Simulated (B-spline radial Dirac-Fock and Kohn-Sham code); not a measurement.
**Form factor and incoherent scattering function of Pb⁺**

System: lead as Pb⁺ in the configuration [Xe] 4f14 5d10 6s2 6p1, inside a Watson sphere of charge -1 and radius 2.4 Å (a model of the Madelung potential; inside it an electron's potential energy is raised by 6.0 eV).

The run's input, task.json:

```json
{"items": [{
  "Z": 82,
  "q": 1,
  "cfg": [[1, 0, 2], [2, 0, 2], [2, 1, 6], [3, 0, 2], [3, 1, 6], [3, 2, 10], [4, 0, 2], [4, 1, 6], [4, 2, 10], [4, 3, 14], [5, 0, 2], [5, 1, 6], [5, 2, 10], [6, 0, 2], [6, 1, 1]],
  "A": 208,
  "rrms": 5.5012,
  "watson": [-1, 2.4],
  "do": ["scatter"],
  "s": [0.0, 0.05, 0.1, 0.15, 0.2, 0.25, 0.3, 0.35, 0.4, 0.45, 0.5, 0.6, 0.7, 0.8, 0.9, 1.0, 1.1, 1.2, 1.4, 1.6, 1.8, 2.0, 2.5, 3.0, 3.5, 4.0, 5.0, 6.0],
  "pz": [0, 0.1, 0.13, 0.18, 0.25, 0.33, 0.45, 0.6, 0.81, 1.1, 1.5, 2.0, 2.7, 3.6, 4.9, 6.6, 8.9, 12.0, 16.0, 22.0, 30.0],
  "hv_scatter": [1000, 2000, 10000, 17479.3, 20000, 30000, 50000, 500000]
}]}
```

Run with: `python xray_run.py task.json out`

The computed values come from an atomic code on a B-spline grid: configuration-average Dirac-Fock orbitals. f₀ is the Fourier transform of the spherical electron density, S the Waller-Hartree incoherent function, and s = sin θ/λ. The electron scattering factor follows from the Mott-Bethe formula f_e = 0.023934 Å⁻¹·(Z − f₀)/s².

| s (Å⁻¹) | f₀ | S | f_e (Å) |
| --- | --- | --- | --- |
| 0 | 81.000 | 0.000 | – |
| 0.05 | 79.963 | 1.222 | 19.505 |
| 0.1 | 77.238 | 3.954 | 11.398 |
| 0.15 | 73.583 | 6.890 | 8.953 |
| 0.2 | 69.595 | 9.569 | 7.423 |
| 0.25 | 65.603 | 12.033 | 6.279 |
| 0.3 | 61.768 | 14.401 | 5.380 |
| 0.35 | 58.164 | 16.709 | 4.657 |
| 0.4 | 54.824 | 18.950 | 4.065 |
| 0.45 | 51.756 | 21.116 | 3.575 |
| 0.5 | 48.953 | 23.208 | 3.164 |
| 0.6 | 44.053 | 27.157 | 2.523 |
| 0.7 | 39.913 | 30.715 | 2.056 |
| 0.8 | 36.321 | 33.807 | 1.708 |
| 0.9 | 33.129 | 36.470 | 1.444 |
| 1 | 30.254 | 38.809 | 1.238 |
| 1.1 | 27.664 | 40.928 | 1.075 |
| 1.2 | 25.349 | 42.894 | 0.942 |
| 1.4 | 21.542 | 46.489 | 0.738 |
| 1.6 | 18.749 | 49.735 | 0.591 |
| 1.8 | 16.762 | 52.691 | 0.482 |
| 2 | 15.316 | 55.365 | 0.399 |
| 2.5 | 12.724 | 60.738 | 0.265 |
| 3 | 10.480 | 64.476 | 0.190 |
| 3.5 | 8.493 | 67.169 | 0.144 |
| 4 | 6.970 | 69.246 | 0.112 |
| 5 | 5.259 | 72.297 | 0.073 |
| 6 | 4.440 | 74.408 | 0.052 |

f₀ starts at the number of electrons, 81, and has fallen to half at s ≈ 0.69 Å⁻¹. The sum of ⟨r²⟩ over the electrons is 58.43 bohr². For an ion f_e diverges as s goes to zero, because of the net charge.
